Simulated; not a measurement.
Program: an electronic-structure code.

The input (input.yaml):

```yaml
crystal:
  periodic: [false, false, false]
  atoms:
    - { symbol: Ga, position_ang: [0.35517, -0.118918, 0.215803] }
    - { symbol: S, position_ang: [0.374812, 1.438097, -1.393125] }
    - { symbol: O, position_ang: [-0.103628, 0.472976, 1.814845] }
    - { symbol: O, position_ang: [1.146225, -1.690591, 0.05258] }
    - { symbol: H, position_ang: [-1.578154, 0.145179, -1.229604] }
    - { symbol: F, position_ang: [-1.675412, -0.579946, -0.647001] }
    - { symbol: H, position_ang: [0.004413, 2.411234, -0.544295] }
    - { symbol: H, position_ang: [-0.041531, -0.160229, 2.525585] }
    - { symbol: H, position_ang: [1.517904, -1.917903, -0.794688] }
basis:
  gaussian: { orbitals: def2-SVP }
hamiltonian:
  xc: { name: BHLYP }
  dispersion: d4
neb:
  order_check: false
  images: 7
  f_tol: 0.03
  max_iterations: 8
  final_atoms:
    - { symbol: Ga, position_ang: [-0.02360755, -0.58560768, 0.25351228] }
    - { symbol: S, position_ang: [0.06952397, 1.46843172, -1.32278957] }
    - { symbol: O, position_ang: [-0.19885838, 0.44772283, 1.68907385] }
    - { symbol: O, position_ang: [1.42412931, -1.58530194, 0.04494343] }
    - { symbol: H, position_ang: [-1.19694493, 1.22116295, -1.69595322] }
    - { symbol: F, position_ang: [-1.49999047, -1.12477536, -0.53293083] }
    - { symbol: H, position_ang: [-0.28409984, 2.22757218, -0.27196276] }
    - { symbol: H, position_ang: [0.35727528, 0.22041719, 2.4300566] }
    - { symbol: H, position_ang: [1.3523716, -2.28972289, -0.59384978] }
  initial_path:
    images:
      - { positions_ang: [[0.35517, -0.118918, 0.215803], [0.374812, 1.438097, -1.393125], [-0.103628, 0.472976, 1.814845], [1.146225, -1.690591, 0.05258], [-1.578154, 0.145179, -1.229604], [-1.675412, -0.579946, -0.647001], [0.004413, 2.411234, -0.544295], [-0.041531, -0.160229, 2.525585], [1.517904, -1.917903, -0.794688]] }
      - { positions_ang: [[0.34054342, -0.17624206, 0.22652144], [0.31444988, 1.4885322, -1.41638391], [-0.10178464, 0.46135794, 1.80316331], [1.17533211, -1.71422344, 0.06996014], [-1.48658125, 0.22700257, -1.24741324], [-1.64780352, -0.56974387, -0.67410623], [-0.07990834, 2.40254976, -0.52829944], [-0.00373296, -0.12530401, 2.54138536], [1.48928429, -1.99403008, -0.77472743]] }
      - { positions_ang: [[0.32591684, -0.23356612, 0.23723989], [0.25408777, 1.53896739, -1.43964283], [-0.09994128, 0.44973989, 1.79148162], [1.20443922, -1.73785588, 0.08734028], [-1.39500849, 0.30882613, -1.26522249], [-1.62019504, -0.55954175, -0.70121147], [-0.16422968, 2.39386553, -0.51230387], [0.03406508, -0.09037903, 2.55718573], [1.46066459, -2.07015717, -0.75476686]] }
      - { positions_ang: [[0.31129027, -0.29089018, 0.24795833], [0.19372565, 1.58940259, -1.46290174], [-0.09809792, 0.43812183, 1.77979993], [1.23354633, -1.76148832, 0.10472042], [-1.30343574, 0.3906497, -1.28303173], [-1.59258656, -0.54933962, -0.7283167], [-0.24855103, 2.38518129, -0.49630831], [0.07186312, -0.05545404, 2.57298609], [1.43204488, -2.14628425, -0.73480629]] }
      - { positions_ang: [[0.29666369, -0.34821424, 0.25867678], [0.13336354, 1.63983779, -1.48616066], [-0.09625456, 0.42650377, 1.76811824], [1.26265344, -1.78512076, 0.12210056], [-1.21186299, 0.47247327, -1.30084098], [-1.56497808, -0.5391375, -0.75542193], [-0.33287237, 2.37649706, -0.48031275], [0.10966117, -0.02052906, 2.58878645], [1.40342517, -2.22241134, -0.71484571]] }
      - { positions_ang: [[0.21659588, -0.4075626, 0.25738565], [0.11740364, 1.59698627, -1.44531789], [-0.12190552, 0.43180854, 1.74835714], [1.30302241, -1.73516605, 0.10281128], [-1.20813347, 0.65964569, -1.39961904], [-1.54873118, -0.68554696, -0.69979916], [-0.32067924, 2.33926584, -0.42822525], [0.1715647, 0.0397075, 2.54910399], [1.39066178, -2.23923923, -0.68459673]] }
      - { positions_ang: [[0.13652807, -0.46691096, 0.25609453], [0.10144375, 1.55413475, -1.40447511], [-0.14755647, 0.4371133, 1.72859604], [1.34339137, -1.68521135, 0.083522], [-1.20440396, 0.84681811, -1.4983971], [-1.53248428, -0.83195643, -0.64417638], [-0.3084861, 2.30203462, -0.37613776], [0.23346822, 0.09994407, 2.50942153], [1.37789839, -2.25606712, -0.65434775]] }
      - { positions_ang: [[0.05646026, -0.52625932, 0.2548034], [0.08548386, 1.51128323, -1.36363234], [-0.17320743, 0.44241807, 1.70883494], [1.38376034, -1.63525664, 0.06423272], [-1.20067444, 1.03399053, -1.59717516], [-1.51623738, -0.97836589, -0.5885536], [-0.29629297, 2.2648034, -0.32405026], [0.29537175, 0.16018063, 2.46973906], [1.365135, -2.27289501, -0.62409876]] }
      - { positions_ang: [[-0.02360755, -0.58560768, 0.25351228], [0.06952397, 1.46843172, -1.32278957], [-0.19885838, 0.44772283, 1.68907385], [1.42412931, -1.58530194, 0.04494343], [-1.19694493, 1.22116295, -1.69595322], [-1.49999047, -1.12477536, -0.53293083], [-0.28409984, 2.22757218, -0.27196276], [0.35727528, 0.22041719, 2.4300566], [1.3523716, -2.28972289, -0.59384978]] }
  n_images: 5
```

Run as:

```bash
$ dft run input.yaml --threads 2 --pin off --max-ram 3072MiB --backend cpu --events-out ev --progress --plain --runs-dir out
```

Problem. What happens when this is run?

Solution. The input was rejected before any iteration.

```
Error: YAML parse error: error: line 44 column 3: unknown field `n_images`, expected one of images, spring, climbing, order_check, relax_end_points, f_tol, exx_force_gate, max_iterations, max_displacement, density_extrapolation, optimiser, initial_path, freeze_fraction, magnetization_jump, magnetization_bend, levels_near_fermi, parallel_images, constraints, final_atoms
  --> <input>:44:3
   |
42 |       - { positions_ang: [[0.05646026, -0.52625932, 0.2548034], [0.…
43 |       - { positions_ang: [[-0.02360755, -0.58560768, 0.25351228], […
44 |   n_images: 5
   |   ^ unknown field `n_images`, expected one of images, spring, climbing, order_check, relax_end_points, f_tol, exx_force_gate, max_iterations, max_displacement, density_extrapolation, optimiser, initial_path, freeze_fraction, magnetization_jump, magnetization_bend, levels_near_fermi, parallel_images, constraints, final_atoms
```

Time and hardware: the BHLYP-D4/def2-SVP path search behind this (9 atoms in its input) lasted 0.03 s of wall time on 2 threads of Arm Neoverse V1. The host was shared, so the time is rough. The program was a development build.
